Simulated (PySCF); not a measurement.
**Atomic charges against the basis set**

Species: CH8SeSi3.
Cartesian coordinates in Å at the PBE0-D3(BJ)/def2-SVP level; atoms count from 1:
```
atom  x, y, z in Å
Si1   -2.237    0.187   -0.848
Si2   -0.207    0.948    0.034
C3     0.685   -0.306    1.149
Si4    2.078   -0.654   -0.084
Se5    1.402    0.915   -1.624
H6    -2.684    1.100   -1.945
H7    -2.020   -1.182   -1.409
H8    -3.309    0.121    0.195
H9    -0.345    2.305    0.649
H10    1.052    0.158    2.077
H11    0.085   -1.190    1.410
H12    2.050   -2.042   -0.636
H13    3.451   -0.378    0.436
```

PBE0 throughout (PySCF), one geometry, spherical d and f functions. Isolated species at its PBE0-D3(BJ)/def2-SVP geometry, gas phase. The calculation is non-relativistic, for selenium too. Atoms taken as equivalent share a column and are averaged. The first 7 of 11 kinds of atom are listed.

Mulliken charges (e):

```json
{"basis": "STO-3G", "functions": "58", "Si1": "+0.350", "Si2": "+0.416", "C3": "-0.451", "Si4": "+0.527", "Se5": "-0.329", "H6/H7/H8": "-0.111", "H9": "-0.108"}
{"basis": "pcSseg-0", "functions": "89", "Si1": "+0.104", "Si2": "+0.426", "C3": "-1.410", "Si4": "+0.637", "Se5": "-0.324", "H6/H7/H8": "-0.011", "H9": "+0.015"}
{"basis": "6-31G", "functions": "91", "Si1": "+0.310", "Si2": "+0.300", "C3": "-0.963", "Si4": "+0.518", "Se5": "-0.165", "H6/H7/H8": "-0.080", "H9": "-0.074"}
{"basis": "6-31G*", "functions": "116", "Si1": "+0.157", "Si2": "+0.334", "C3": "-0.787", "Si4": "+0.460", "Se5": "-0.344", "H6/H7/H8": "-0.043", "H9": "-0.042"}
{"basis": "cc-pVDZ", "functions": "135", "Si1": "+0.103", "Si2": "+0.199", "C3": "-0.349", "Si4": "+0.284", "Se5": "-0.257", "H6/H7/H8": "-0.026", "H9": "-0.014"}
{"basis": "def2-SVP", "functions": "140", "Si1": "+0.189", "Si2": "+0.302", "C3": "-0.530", "Si4": "+0.467", "Se5": "-0.379", "H6/H7/H8": "-0.047", "H9": "-0.032"}
{"basis": "aug-cc-pVDZ", "functions": "212", "Si1": "-0.973", "Si2": "+0.082", "C3": "+0.270", "Si4": "-0.401", "Se5": "-0.446", "H6/H7/H8": "+0.296", "H9": "+0.435"}
{"basis": "def2-TZVP", "functions": "238", "Si1": "+0.015", "Si2": "+0.236", "C3": "-0.475", "Si4": "+0.246", "Se5": "-0.263", "H6/H7/H8": "-0.007", "H9": "-0.013"}
{"basis": "cc-pVTZ", "functions": "287", "Si1": "+0.071", "Si2": "+0.196", "C3": "-0.386", "Si4": "+0.263", "Se5": "-0.266", "H6/H7/H8": "-0.015", "H9": "-0.027"}
```

IAO charges (e):

```tsv
basis	functions	Si1	Si2	C3	Si4	Se5	H6/H7/H8	H9
STO-3G	58	+0.390	+0.433	-0.742	+0.594	-0.270	-0.118	-0.097
pcSseg-0	89	+0.115	+0.395	-0.800	+0.503	-0.290	-0.037	-0.048
6-31G	91	+0.157	+0.409	-0.782	+0.502	-0.290	-0.052	-0.060
6-31G*	116	+0.256	+0.518	-0.816	+0.649	-0.367	-0.087	-0.099
cc-pVDZ	135	+0.251	+0.516	-0.811	+0.643	-0.357	-0.087	-0.099
def2-SVP	140	+0.263	+0.522	-0.813	+0.659	-0.360	-0.090	-0.103
aug-cc-pVDZ	212	+0.252	+0.521	-0.819	+0.647	-0.367	-0.087	-0.099
def2-TZVP	238	+0.280	+0.548	-0.844	+0.686	-0.378	-0.096	-0.109
cc-pVTZ	287	+0.268	+0.538	-0.838	+0.672	-0.372	-0.093	-0.105
```

Hirshfeld charges (e):

```
      basis  functions     Si1     Si2      C3     Si4     Se5  H6/H7/H8      H9
     STO-3G         58  +0.251  +0.312  -0.182  +0.379  -0.306    -0.080  -0.079
   pcSseg-0         89  +0.194  +0.238  -0.238  +0.300  -0.162    -0.066  -0.070
      6-31G         91  +0.178  +0.217  -0.230  +0.282  -0.171    -0.061  -0.066
     6-31G*        116  +0.186  +0.218  -0.227  +0.287  -0.177    -0.064  -0.068
    cc-pVDZ        135  +0.199  +0.230  -0.239  +0.296  -0.147    -0.070  -0.075
   def2-SVP        140  +0.205  +0.237  -0.243  +0.302  -0.150    -0.072  -0.077
aug-cc-pVDZ        212  +0.198  +0.231  -0.260  +0.298  -0.140    -0.069  -0.073
  def2-TZVP        238  +0.198  +0.228  -0.253  +0.295  -0.141    -0.069  -0.073
    cc-pVTZ        287  +0.197  +0.230  -0.250  +0.295  -0.144    -0.069  -0.074
```

ESP-fitted charges (e):

```tsv
basis	functions	Si1	Si2	C3	Si4	Se5	H6/H7/H8	H9
STO-3G	58	+0.099	+0.509	-0.648	+0.596	-0.435	-0.042	-0.094
pcSseg-0	89	+0.052	+0.510	-0.988	+0.648	-0.403	-0.030	-0.082
6-31G	91	+0.111	+0.483	-0.929	+0.601	-0.396	-0.045	-0.089
6-31G*	116	+0.100	+0.360	-0.751	+0.421	-0.299	-0.040	-0.067
cc-pVDZ	135	+0.073	+0.311	-0.640	+0.354	-0.254	-0.032	-0.057
def2-SVP	140	+0.096	+0.323	-0.676	+0.392	-0.263	-0.040	-0.060
aug-cc-pVDZ	212	+0.084	+0.324	-0.715	+0.384	-0.253	-0.035	-0.059
def2-TZVP	238	+0.083	+0.329	-0.690	+0.379	-0.249	-0.036	-0.063
cc-pVTZ	287	+0.091	+0.328	-0.684	+0.388	-0.254	-0.038	-0.064
```

Some averages cover members that differ in this geometry, most widely: H6/H7/H8, Mulliken in aug-cc-pVDZ +0.276 to +0.332 e.

Problem. Which scheme is steadiest as the basis changes?

Solution. Largest range over the bases for any column: Hirshfeld 0.17 e, IAO 0.28 e, ESP-fitted 0.35 e, Mulliken 1.68 e. Hirshfeld charges move least and Mulliken charges most, counted in e. Without the minimal STO-3G basis the ranges are Hirshfeld 0.04, IAO 0.18, ESP-fitted 0.35, Mulliken 1.68 e.

Problem. How much do the charges still move between the two largest bases, def2-TZVP and cc-pVTZ?

Solution. At most, over all atoms: Mulliken 0.090 e, IAO 0.014 e, Hirshfeld 0.004 e, ESP-fitted 0.009 e.

Problem. What do the same runs give for the total energy, the frontier levels and the dipole moment?

Solution. 
```
      basis  energy (Eh)  HOMO (eV)  LUMO (eV)  μ (D)
     STO-3G   -3275.2123      -3.51       4.24   2.60
   pcSseg-0   -3308.4433      -6.86      -1.02   2.51
      6-31G   -3311.7646      -6.60      -0.74   2.75
     6-31G*   -3311.9496      -6.64      -0.75   2.41
    cc-pVDZ   -3312.2695      -6.67      -0.66   2.07
   def2-SVP   -3311.7077      -6.72      -0.69   2.05
aug-cc-pVDZ   -3312.2775      -6.73      -0.94   2.00
  def2-TZVP   -3312.3507      -6.78      -0.88   1.97
    cc-pVTZ   -3312.4001      -6.77      -0.84   1.99
```

The dipole is fixed by the density alone, so its range of 0.78 D shows that the density itself changes with the basis, not only its division among atoms.

Cost: 9 timed runs behind this (inputs of 13 atoms) took 5.3 to 60 s of wall time each (median 17 s), on one thread of Arm Neoverse V1 or Arm Neoverse V2. For example: PBE0/STO-3G NMR shielding, 5.3 s; PBE0/6-31G NMR shielding, 10 s; PBE0/6-31G* NMR shielding, 15 s; PBE0/cc-pVDZ NMR shielding, 19 s; PBE0/aug-cc-pVDZ NMR shielding, 37 s; PBE0/cc-pVTZ NMR shielding, 60 s. The times give a sense of scale, and aren't a controlled comparison. The hosts were shared with other jobs.
